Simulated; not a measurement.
`[NH2][Y]([NH2])[NH2]`. Total charge 0; spin multiplicity 1. Y takes the def2 core potential.

Z-matrix (Å, degrees):
```
N
Y 1 2.153
H 1 1.014 2 127.0
H 1 1.014 2 127.1 3 -180.0
N 2 2.153 1 120.0 3 0.1
N 2 2.153 1 120.0 3 179.9
H 5 1.014 2 127.1 1 179.9
H 5 1.014 2 127.0 1 -0.1
H 6 1.014 2 127.0 1 0.1
H 6 1.014 2 127.1 1 -179.9
```

List the harmonic frequencies (cm⁻¹, unscaled) at PBE0-D4/def2-TZVP. (Estimate.)

The program gave: 66, 119, 119, 265, 293, 294, 351, 432, 432, 499, 499, 512, 539, 571, 572, 1553, 1553, 1558, 3528, 3528, 3529, 3611, 3611, 3611.

Is this a minimum?

Yes, all 24 modes are real.

Give the ideal-gas thermochemistry at 298.15 K and 1 bar (rigid rotor, harmonic oscillator; point group D3h, symmetry number 6).

Zero-point energy 189.3 kJ/mol; H(298) − E = 214.1 kJ/mol; entropy 356.4 J/(mol·K), of which translation 170.2, rotation 96.5, vibration 89.7; G(298) − E = 107.8 kJ/mol. Modes under 100 cm⁻¹ are hindered rotations or soft bends, so the harmonic entropy is rough.

And at 400, 500, 600, 800 and 1000 K?


```tsv
T (K)	H − E (kJ/mol)	S (J/mol/K)	G − E (kJ/mol)
400	227.9	396.0	69.4
500	242.5	428.7	28.2
600	258.0	456.9	-16.2
800	290.8	504.0	-112.4
1000	325.7	542.9	-217.2
```

Rotational constants (cm⁻¹)?

0.1376, 0.1376, 0.0688.

Wall-clock times of runs on this molecule (10 atoms): PBE0-D4/def2-TZVP relaxation, 15 s; PBE0-D4/def2-TZVP vibrational analysis, 96 s. They ran on 4 threads of Arm Neoverse V1. The hosts were shared with other jobs. The program was a development build.
